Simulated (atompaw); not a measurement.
Building the PAW (atompaw) potential for antimony (PBE, scalar-relativistic).

atompaw 4.2.0.5 input, output lines left out:

```
Sb 51
GGA-PBE scalarrelativistic loggrid 1500 logderivrange -5 5 251
5 5 4 0 0 0
5 1 2.5
0 0 0
c
c
c
c
v
c
c
c
v
c
v
2
2.05 1.65 1.45 1.80
y
-0.1
n
y
0.05
n
y
-1.85
n
custom rrkj vanderbiltortho sinc
bessel
2.05
2.00
2.05
2.05
2.05
2.05
```

(1) Estimate the cutoffs (Ry, on a coarse ladder) from which the occupation-weighted sum of valence levels, in a spherical-Bessel basis at the reference potential, stays within 10 and 1 mRy of its value at 400 Ry.

(2) Does the potential have ghost states?

(3) Is the overlap operator S = 1 + Σ q|β⟩⟨β| positive definite (Bessel basis up to 400 Ry)?

(4) Which valence shell sets the plane-wave cutoff?

Results:

(1) 30 Ry and 45 Ry.

(2) No extra level below or beside the all-electron valence levels (s, p, d, f tested).

(3) Yes: its lowest eigenvalue is 0.08 (d channel).

(4) 4d: its level needs 30 Ry to come within 1 mRy, against 10 Ry for 5s.

The atompaw run behind this took 1.5 s of wall time on one thread (processor not recorded).
